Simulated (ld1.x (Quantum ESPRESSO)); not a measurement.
## Lr (Z = 103) PAW: all-electron and pseudo phase curves

```json
{"Element": "lawrencium", "Generator": "ld1.x (Quantum ESPRESSO) 7.5", "Type": "PAW", "Functional": "BP86", "Relativity": "scalar-relativistic", "Frozen core": "[Xe] 4f14 5d10 5f14", "Valence charge": "11", "Reference configuration": "6s2 6p6 6d1 7s0 7p0 (charge +2)", "Partial waves": "6s (bound): rcut 1.50, rcutus 1.70 bohr; 7s (bound, empty): rcut 1.50, rcutus 1.70 bohr; 6p (bound): rcut 1.90, rcutus 2.30 bohr; 7p (bound, empty): rcut 1.90, rcutus 2.30 bohr; 6d (bound): rcut 1.95, rcutus 2.35 bohr; 6d channel at 0.55 Ry: rcut 1.95, rcutus 2.35 bohr", "Local potential": "all-electron potential smoothed inside 1.90 bohr (lloc = -2)", "Core correction": "Bessel-smoothed model core inside 1.00 bohr", "Augmentation charge": "BESSEL, radius 1.25 bohr"}
```

The phase is arctan(r·u′/u) with u = r·R(r), unwrapped; energies in Ry, scanned from -8 to 5 Ry. A pole is an energy at which the radial function vanishes at the test radius. The pseudo phase is shifted by a multiple of π to meet the all-electron one at the reference energy, and phase errors are pseudo minus all-electron; the curves can meet again beyond the range given. Levels narrower than the energy grid can be missing from the lists of poles.

```csv
channel,radius (bohr),reference energy (Ry),"poles, all-electron","poles, pseudo",unbroken range about the reference energy with phases within 0.05 rad,phase error 1 Ry above the reference energy (rad)
s,2.54,-1.29,"-6.27, 2.23","-6.27, 2.21",the whole range,-0.000
p,2.54,-0.80,-2.97,"-2.98, 1.87",below 0.0,-0.103
d,2.54,-1.07,0.31,0.31,below 3.1,-0.000
```

The ghost test of this file was not conclusive. Its overlap operator is not positive definite in a basis up to 400 Ry (lowest eigenvalue p -0.37), so the file is unfit for use: the generalised eigenproblem breaks down once the basis is large enough, and its test numbers describe a broken file.

Phases in the d channel:

```json
{"E (Ry)": "-8.00", "all-electron": "1.418", "pseudo": "1.417"}
{"E (Ry)": "-7.52", "all-electron": "1.412", "pseudo": "1.411"}
{"E (Ry)": "-7.04", "all-electron": "1.405", "pseudo": "1.404"}
{"E (Ry)": "-6.56", "all-electron": "1.397", "pseudo": "1.396"}
{"E (Ry)": "-6.08", "all-electron": "1.388", "pseudo": "1.387"}
{"E (Ry)": "-5.60", "all-electron": "1.378", "pseudo": "1.377"}
{"E (Ry)": "-5.12", "all-electron": "1.365", "pseudo": "1.364"}
{"E (Ry)": "-4.64", "all-electron": "1.350", "pseudo": "1.348"}
{"E (Ry)": "-4.16", "all-electron": "1.330", "pseudo": "1.329"}
{"E (Ry)": "-3.68", "all-electron": "1.303", "pseudo": "1.302"}
{"E (Ry)": "-3.20", "all-electron": "1.266", "pseudo": "1.264"}
{"E (Ry)": "-2.72", "all-electron": "1.207", "pseudo": "1.206"}
{"E (Ry)": "-2.24", "all-electron": "1.100", "pseudo": "1.099"}
{"E (Ry)": "-1.76", "all-electron": "0.839", "pseudo": "0.838"}
{"E (Ry)": "-1.28", "all-electron": "-0.080", "pseudo": "-0.081"}
{"E (Ry)": "-0.80", "all-electron": "-1.117", "pseudo": "-1.117"}
{"E (Ry)": "-0.32", "all-electron": "-1.419", "pseudo": "-1.419"}
{"E (Ry)": "0.16", "all-electron": "-1.545", "pseudo": "-1.545"}
{"E (Ry)": "0.64", "all-electron": "-1.620", "pseudo": "-1.620"}
{"E (Ry)": "1.12", "all-electron": "-1.680", "pseudo": "-1.680"}
{"E (Ry)": "1.60", "all-electron": "-1.737", "pseudo": "-1.738"}
{"E (Ry)": "2.08", "all-electron": "-1.804", "pseudo": "-1.807"}
{"E (Ry)": "2.56", "all-electron": "-1.898", "pseudo": "-1.909"}
{"E (Ry)": "3.04", "all-electron": "-2.063", "pseudo": "-2.102"}
{"E (Ry)": "3.52", "all-electron": "-2.438", "pseudo": "-2.605"}
{"E (Ry)": "4.00", "all-electron": "-3.322", "pseudo": "-3.660"}
{"E (Ry)": "4.48", "all-electron": "-4.052", "pseudo": "-4.224"}
{"E (Ry)": "4.96", "all-electron": "-4.337", "pseudo": "-4.431"}
```

Run time: the calculation behind this needed 4.3 s of wall time on one thread (processor not recorded).
